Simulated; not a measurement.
Reactions of C3H6N2O (`C=NC(O)=NC`).

Gas-phase electronic energies from the program, PBE0-D4/def2-TZVP geometries. CBS: MP2 limit from def2 TZ/QZ plus the TZ coupled-cluster correction, frozen cores. This one scheme is used for every species. Double bonds are as drawn, so ΔE can hold a change between cis and trans. Functionals use def2-TZVPP. For Ti outer-core shells are correlated without core-valence functions, which leaves a few kJ/mol of doubt a bond. Scalar relativity is left out up to krypton. Each species was taken in one conformer, which may not be the lowest.

```
                                                                              reaction  MP2/CBS(def2) (kJ/mol)  B2PLYP (kJ/mol)  ωB97M-V (kJ/mol)  ωB97X-V (kJ/mol)
                                               `C=N/C(O)=N\C` + H₂ → `C/N=C/O` + `C=N`                     -37              -47               -43               -42
`C=N/C(O)=N\C` + `[OH][Ti]([Cl])([Cl])[Cl]` → `C[O][Ti]([Cl])([Cl])[Cl]` + `C=NC(=N)O`                       1               -5                 1                -1
                                           `C=N/C(O)=N\C` + H–F → `C/N=C(/O)F` + `C=N`                      40               19                16                14
                           `C=N/C(O)=N\C` + `C=N[SiH2]N` → `C=N[SiH2]NC` + `C=NC(=N)O`                      13               11                 9                 9
```

(1) Give the CCSD(T)/CBS values in the same order. (Estimate.)

Largest T1 diagnostic: 0.024, for `[OH][Ti]([Cl])([Cl])[Cl]`.

Results:

(1) The calculation gave: -43, -1, 32, 10 kJ/mol.

Wall-clock times of runs on species here (2 to 13 atoms): PBE0-D4/def2-TZVPP single point (11 runs), 0.05 to 3.5 s each; wB97X-V/def2-TZVPP single point (11 runs), 0.15 to 9 s each; PBE0-D4/def2-TZVP relaxation (11 runs), 0.15 to 37 s each; CCSD(T)/def2-TZVPP single point (11 runs), 0.1 s to 5.6 min each. They ran on 2 to 8 threads of various Arm Neoverse and Intel Xeon processors (where recorded). Some hosts were shared, and the program was a development build.
